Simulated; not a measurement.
The copper ion Cu+, 28 electrons, occupied as [Ne] 3s2 3p4 3d10 4d2 (not the ground configuration). Calculated with a radial shooting solver on a logarithmic mesh with Libxc functionals: Dirac Kohn-Sham, PBE, spin-unpolarised, spherical densities, finite nucleus; open shells fill j = l - 1/2 first; Fermi nuclear charge, rms radius 3.8823 fm.

X-ray form factor f0, the Fourier transform of the density (f0(0) = 28):

sin(theta)/lambda (1/angstrom),f0 (electrons)
0.05,27.093
0.1,25.408
0.15,23.928
0.2,22.544
0.25,21.064
0.3,19.498
0.4,16.419
0.5,13.745
0.6,11.608
0.8,8.779
1,7.229
1.25,6.094
1.5,5.247
2,3.782

Cost: the run behind this took 0.15 s on one thread (processor not recorded).
